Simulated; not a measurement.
Results of a calculation; reference values are marked as such.
All-electron atom: the palladium ion Pd6+ in [Kr] 4d3 5p1 (not the ground configuration).

Code: a radial shooting solver on a logarithmic mesh with Libxc functionals. Model: scalar-relativistic Kohn-Sham, PBE, spin-polarised, spherical densities, finite nucleus; open shells are filled with parallel spins first (spin-orbit coupling, left out, can overturn this in heavy ions); Fermi nuclear charge, rms radius 4.5318 fm.

Energy parts (eV):
part                       energy
total                 -137007.347
kinetic                142126.624
electron-nucleus      -326783.467
Hartree                 51462.529
exchange-correlation    -3813.032

Orbitals (lengths in bohr, moments of r in powers of bohr):
1s up: occ. 1; eigenvalue (eV) -24274.73; <1/r> 48.23; <r> 0.03185
1s down: occ. 1; eigenvalue (eV) -24274.68; <1/r> 48.23; <r> 0.03185
2s up: occ. 1; eigenvalue (eV) -3639.599; <1/r> 10.94; <r> 0.1383
2s down: occ. 1; eigenvalue (eV) -3638.807; <1/r> 10.94; <r> 0.1383
2p up: occ. 3; eigenvalue (eV) -3274.519; <1/r> 10.58; <r> 0.1206
2p down: occ. 3; eigenvalue (eV) -3273.893; <1/r> 10.58; <r> 0.1206
3s up: occ. 1; eigenvalue (eV) -745.3156; <1/r> 3.831; <r> 0.3790
3s down: occ. 1; eigenvalue (eV) -744.8821; <1/r> 3.831; <r> 0.3789
3p up: occ. 3; eigenvalue (eV) -625.3765; <1/r> 3.650; <r> 0.3782
3p down: occ. 3; eigenvalue (eV) -624.8774; <1/r> 3.650; <r> 0.3781
3d up: occ. 5; eigenvalue (eV) -435.2427; <1/r> 3.426; <r> 0.3568
3d down: occ. 5; eigenvalue (eV) -434.4913; <1/r> 3.426; <r> 0.3566
4s up: occ. 1; eigenvalue (eV) -189.2042; <1/r> 1.509; <r> 0.9129
4s down: occ. 1; eigenvalue (eV) -185.7161; <1/r> 1.515; <r> 0.9104
4p up: occ. 3; eigenvalue (eV) -153.1871; <1/r> 1.383; <r> 0.9790
4p down: occ. 3; eigenvalue (eV) -149.5725; <1/r> 1.388; <r> 0.9768
4d up: occ. 3; eigenvalue (eV) -99.3121; <1/r> 1.153; <r> 1.138
4d down: occ. 0; eigenvalue (eV) -95.6109; <1/r> 1.155; <r> 1.139
5p up: occ. 1; eigenvalue (eV) -60.0148; <1/r> 0.6126; <r> 2.169
5p down: occ. 0; eigenvalue (eV) -57.0368; <1/r> 0.6131; <r> 2.167

The highest occupied level is 5p up at -60.015 eV. The configuration is held as typed, so some empty levels lie below it. Summed over all electrons, <r^2> = 21.11 bohr^2, which gives a Langevin (diamagnetic) susceptibility term of -16.7 x 10^-6 cm^3/mol. The density falls to 0.001 e/bohr^3 at r = 3.31 bohr.

Time and hardware: the calculation behind this took 0.25 s (wall time) on one thread (processor not recorded).
